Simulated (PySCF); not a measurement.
**Finite-field polarisability of Mo⁺ (molybdenum, charge +1)**

[Kr] 4d5, high-spin 6S determinant. Computed with PySCF 2.14 in aug-cc-pwCVTZ-PP with ECP28MDF (8s8p7d4f3g, 122 functions), with scalar relativity through the core potential. Frozen: 4s2 4p6. Energy changes in a uniform field (μhartree):

```json
{"axis": "x", "F (au)": "0.0033", "HF": "-98.253", "MP2": "-101.925", "CCSD": "-102.812", "CCSD(T)": "-103.605"}
{"axis": "x", "F (au)": "0.0066", "HF": "-393.543", "MP2": "-408.303", "CCSD": "-411.887", "CCSD(T)": "-415.081"}
```

Q: Derive α along x at CCSD(T) from the two fields.

A: With ΔE = −αF²/2 − γF⁴/24, α = −(16 ΔE(F) − ΔE(2F))/(6F²) = 19.02 bohr³.

Q: And the mean polarisability at each level?

A: HF 18.04, MP2 18.71, CCSD 18.87, CCSD(T) 19.02 bohr³.

Timing: the PySCF run behind this took 4.6 min of wall time on one thread of Arm Neoverse V1. The host was shared, so the time is rough. Work shared with other runs, such as the integrals, isn't counted.
